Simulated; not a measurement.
Molecule: TaOF, net charge 0, triplet state. SMILES: [F][Ta]=[O]
Geometry: optimised at B3LYP-D3(BJ)/def2-TZVP.

Property: vertical ionisation energy (to the doublet state of charge +1; each state is the SCF solution reached for its spin), in eV. Frozen core in correlated methods unless marked; unrestricted references for open shells; no spin-orbit coupling. The frozen core is the preceding noble-gas configuration, with the filled d and f shells of earlier blocks. Past Kr the def2 sets carry scalar-relativistic core potentials. CBS marks a two-point X^-3 extrapolation of the correlation energy; Hartree-Fock from the larger set. [CCSD(T)-MP2]/basis is that difference in the basis named.

RI-MP2/CBS(def2-TZVPPD,def2-QZVPPD)+[CCSD(T)-MP2]/def2-TZVPPD gives 8.06 eV.

**Question.** Another calculation gave 8.23 eV. Which level was it?
A. r2SCAN/def2-TZVPD
B. BHLYP/def2-TZVPD
C. PBE/def2-TZVPD

**Answer.** A, r2SCAN/def2-TZVPD. The others give 8.08 (PBE), 8.38 (BHLYP) eV.
